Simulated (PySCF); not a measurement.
The complex [Cu(NCH)3]2+ (charge +2) contains Cu(II), shell d9. The structure is a model geometry with rigid ligands and bond lengths from ionic radii, not a minimum; coordination trigonal planar, point group D3h, metal–donor distances 1.97 Å.

```
10

Cu    0.000    0.000    0.000
N     1.970    0.000    0.000
C     3.120    0.000    0.000
H     4.200    0.000    0.000
N    -0.985    1.706    0.000
C    -1.560    2.702    0.000
H    -2.100    3.637    0.000
N    -0.985   -1.706    0.000
C    -1.560   -2.702    0.000
H    -2.100   -3.637    0.000
```

Method (PySCF 2.14, density fitting): CASSCF(9,5) with orbitals averaged over all microstates of the shell, strongly contracted NEVPT2 on the averaged canonical orbitals; basis x2c-TZVPall on the metal, x2c-SVPall elsewhere; spin-free X2C; gas phase; spin-orbit coupling by state interaction with the mean-field operator over all roots.

Task: Which term lies lowest, and with what spin?

Result: 2E' (S = 1/2, orbital degeneracy 2), orbital occupations from the lowest 2.0 2.0 2.0 1.5 1.5, by NEVPT2.

Task: List the excited states of the same spin.

Result: By NEVPT2: 2A1' at 5063 cm⁻¹; 2E'' at 5828 cm⁻¹. The strongest, at 5828 cm⁻¹, has f = 1.3e-05.

Task: Give the fitted ligand-field and repulsion parameters.

Result: At NEVPT2 level: orbital energies 0, 0, 765, 5828, 5828 cm⁻¹; ζ = 803 cm⁻¹ (free ion 818).

Task: What magnetic behaviour follows?

Result: Degenerate or low-lying orbital states mix with the ground state, so no spin-only Hamiltonian applies. The lowest spin-orbit level is 2-fold, effective g = 0.00, 0.00, 5.72; the next lies at 1465.2 cm⁻¹. μeff is 3.00 μB at 300 K and 2.87 μB at 10 K; the spin-only value is 1.73 μB.

The geometry is a model, and the complex may not exist in this form. The ground state is orbitally degenerate in this regular structure, which would distort (Jahn–Teller), so its moment is that of the undistorted model. NEVPT2 lifts 2E'' from 4547 to 5828 cm⁻¹; on the d shell alone such lifts tend to overshoot.

The job took 5.5 s on one thread of Intel Xeon 6975P-C (shared host), with 147 basis functions, launched as `OMP_NUM_THREADS=1 python lf_run.py task.json out`.
